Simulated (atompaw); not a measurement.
PBE PAW (atompaw) dataset for radium, non-relativistic all-electron reference.

Input for atompaw 4.2.0.5:

```
Ra 88
GGA-PBE loggrid 2001 logderivrange -3 5 201
7 7 6 4 0 0
7 0 1
7 1 1
6 2 0
0 0 0
c
c
c
c
c
c
v
c
c
c
c
v
v
c
c
c
v
c
2
3.00 2.90 2.95 2.45
y
4.6
n
n
y
0.9
n
bloechl besselshape
3 -0.5 troulliermartins
PWSCFOUT
UPFDX 0.0125d0 UPFXMIN -7.d0 UPFZMESH 88.d0
END
```

Command:

```bash
atompaw < Ra.input > Ra.log
```

Resulting log (summary file):

```
Completed calculations for Ra (AE)

 Exchange-correlation type: GGA, Perdew-Burke-Ernzerhof

 Radial integration grid is logarithmic
 r0 =   7.8597703E-05 h =   6.9165979E-03   n =      2001 rmax =   8.0000000E+01

 Non-relativistic calculation

 AEatom converged in  56 iterations
   nz     =  88.00
   delta  =       4.179893863815E-17

 All Electron Orbital energies:
  n  l      occupancy      energy
  1  0      2.0000000E+00 -6.7297587E+03
  2  0      2.0000000E+00 -1.1548302E+03
  3  0      2.0000000E+00 -2.8545841E+02
  4  0      2.0000000E+00 -6.9219332E+01
  5  0      2.0000000E+00 -1.4363006E+01
  6  0      2.0000000E+00 -2.1601186E+00
  7  0      1.0000000E+00 -2.5309476E-01
  2  1      6.0000000E+00 -1.1153442E+03
  3  1      6.0000000E+00 -2.6635610E+02
  4  1      6.0000000E+00 -6.0569954E+01
  5  1      6.0000000E+00 -1.1171128E+01
  6  1      6.0000000E+00 -1.3287176E+00
  7  1      1.0000000E+00 -1.2746601E-01
  3  2      1.0000000E+01 -2.3068456E+02
  4  2      1.0000000E+01 -4.4501805E+01
  5  2      1.0000000E+01 -5.7065366E+00
  6  2      0.0000000E+00 -2.4161454E-01
  4  3      1.4000000E+01 -2.2410857E+01

 Total energy
   Total                    :   -46196.22551778568595

 ---
 Completed calculations for Ra (SC)

 Exchange-correlation type: GGA, Perdew-Burke-Ernzerhof

 Radial integration grid is logarithmic
 r0 =   7.8597703E-05 h =   6.9165979E-03   n =      2001 rmax =   8.0000000E+01

 Non-relativistic calculation

 SCatom converged in   1 iterations
   nz     =  88.00
   delta  =       2.321053601757E-18

 Valence Electron Orbital energies:
  n  l      occupancy      energy
   7  0      1.0000000E+00 -2.5309476E-01
   6  1      6.0000000E+00 -1.3287176E+00
   7  1      1.0000000E+00 -1.2746601E-01
   6  2      0.0000000E+00 -2.4161454E-01

 Total energy
   Total                    :   -46196.22551778614434
   Valence                  :     -831.00429773490259

 PAW parameters:
       lmax =            2
         rc =    3.0148020275862750
        irc =         1527
   rc_shape =    2.9123207120579608
    rc_vloc =    2.9528884454607032
    rc_core =    2.4668623444257300
   Vloc: Norm-conserving Troullier-Martins with l= 3;e=  -5.0000E-01
   Projector type: Bloechl + Gram-Schmidt ortho.
   Bessel compensation charge shape zeroed at   2.9123E+00

 Number of basis functions     6
 No.   n  nodes  l      Energy         Cp coeff         Occ
  1    7    6    0   -0.2530948E+00 -0.9464252E+02  0.1000000E+01
  2  999    7    0    0.4600000E+01 -0.3209110E+02  0.0000000E+00
  3    6    4    1   -0.1328718E+01 -0.1096732E+02  0.6000000E+01
  4    7    5    1   -0.1274660E+00 -0.1266042E+02  0.1000000E+01
  5    6    3    2   -0.2416145E+00 -0.8471421E+01  0.0000000E+00
  6  999    4    2    0.9000000E+00  0.4416215E+01  0.0000000E+00

 Eigenvalues of overlap operator (in the basis of projectors):
    1        5.25645822E-03
    2        1.02042773E-01
    3        2.49846696E-01
    4        2.53402159E-01
    5        2.22822839E+00
    6        3.74029591E+02

 Orbital leakage outside PAW augmentation regions
   orb  is_core?  %out_of_sphere
   1 0    T           0.00
   2 0    T           0.00
   3 0    T           0.00
   4 0    T          -0.00
   5 0    T           0.00
   6 0    T           4.49
   7 0    F          92.59
   2 1    T           0.00
   3 1    T           0.00
   4 1    T           0.00
   5 1    T           0.00
   6 1    F          11.27
   7 1    F          96.35
   3 2    T           0.00
   4 2    T           0.00
   5 2    T           0.01
   6 2    F          55.83
   4 3    T           0.00

 Summary of PAW energies
   Total valence energy     :   -831.00429777213878
   Smooth energy            :    -33.25312203096027
   One center               :   -797.75117574117849
   Smooth kinetic           :     41.81767637342534
   Vloc energy              :    -60.47815201325820
   Smooth exch-corr         :    -23.85087717120367
   One-center xc            :   -786.53776153828278

  Detected negative values for pseudo core + nhat
    which may cause trouble
  Please try reducing rc_core and or adjusting compensation charge shape
```

Note: ghost states, extra bound levels that the all-electron valence spectrum of the same l lacks: s at -104.6 eV, s at -13.2 eV. A true bound ghost makes a file unfit for plane-wave use.

The run took about 1.4 s on one core of a shared server CPU.
